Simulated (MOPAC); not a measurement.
MOPAC input (AM1):

```
AM1 1SCF CHARGE=1 GEO-OK AUX(PRECISION=9) THREADS=1
H4BrO

Br    0.42877900 1    0.09205900 1    0.55726900 1
H    -0.38460800 1    1.11982300 1    1.13864600 1
O    -1.38649400 1   -0.34871600 1   -1.87152700 1
H    -1.80168300 1   -1.23196200 1   -1.90147100 1
H    -0.97347100 1   -0.11130900 1   -2.72384800 1
H    -0.75555500 1   -0.20886900 1   -1.04554100 1
```

From the output:

```
                                                       MOPAC v23.2.5 Linux

          FINAL HEAT OF FORMATION =        121.89445 KCAL/MOL =     510.00637 KJ/MOL

          COSMO AREA              =         90.96 SQUARE ANGSTROMS
          COSMO VOLUME            =         69.06 CUBIC ANGSTROMS

          IONIZATION POTENTIAL    =         16.619731 EV
          HOMO LUMO ENERGIES (EV) =        -16.620 -5.601
          NO. OF FILLED LEVELS    =          8
          MOLECULAR WEIGHT        =         99.9350         POINT GROUP:  Cs

          MOLECULAR DIMENSIONS (Angstroms)

            Atom       Atom       Distance
            H     4    H     2     4.09650
            H     5   Br     1     1.88443
            H     2    H     5     1.02604

          SCF CALCULATIONS        =          1

   ATOM   CHEMICAL          X               Y               Z
  NUMBER   SYMBOL      (ANGSTROMS)     (ANGSTROMS)     (ANGSTROMS)

     1      Br          0.42877900  *   0.09205900  *   0.55726900  *
     2       H         -0.38460800  *   1.11982300  *   1.13864600  *
     3       O         -1.38649400  *  -0.34871600  *  -1.87152700  *
     4       H         -1.80168300  *  -1.23196200  *  -1.90147100  *
     5       H         -0.97347100  *  -0.11130900  *  -2.72384800  *
     6       H         -0.75555500  *  -0.20886900  *  -1.04554100  *

                             CARTESIAN COORDINATES

   1   Br        0.428779000     0.092059000     0.557269000
   2    H       -0.384608000     1.119823000     1.138646000
   3    O       -1.386494000    -0.348716000    -1.871527000
   4    H       -1.801683000    -1.231962000    -1.901471000
   5    H       -0.973471000    -0.111309000    -2.723848000
   6    H       -0.755555000    -0.208869000    -1.045541000

           Empirical Formula: H4 O Br  =     6 atoms

      MOLECULAR POINT GROUP   :   Cs

                  EIGENVALUES
 -46.42052 -37.01640 -27.15107 -26.98358 -22.20116 -20.22600 -16.97856 -16.61973
  -5.60104  -3.73051  -2.02049  -1.69077

              NET ATOMIC CHARGES AND DIPOLE CONTRIBUTIONS

  ATOM NO.   TYPE          CHARGE      No. of ELECS.   s-Pop       p-Pop
    1         Br          -0.026532        7.0265     1.95729     5.06924
    2          H           0.163918        0.8361     0.83608
    3          O          -0.217970        6.2180     1.74489     4.47308
    4          H           0.355531        0.6445     0.64447
    5          H           0.355531        0.6445     0.64447
    6          H           0.369521        0.6305     0.63048
 DIPOLE           X         Y         Z       TOTAL
 POINT-CHG.    -5.377    -1.494    -7.451     9.309
 HYBRID        -0.126     0.128     0.048     0.186
 SUM           -5.503    -1.366    -7.403     9.325

          ATOMIC ORBITAL ELECTRON POPULATIONS

     Atom    s        px        py        pz
    1 Br   1.95729   1.69654   1.58771   1.78500
    2  H   0.83608
    3  O   1.74489   1.62637   1.50658   1.34013
    4  H   0.64447
    5  H   0.64447
    6  H   0.63048

 **********************
 *                    *
 * JOB ENDED NORMALLY *
 *                    *
 **********************

 == MOPAC DONE ==
```

The dipole moment of an ion depends on the origin.

The geometry given is a B3LYP-D3(BJ)/def2-TZVP minimum.
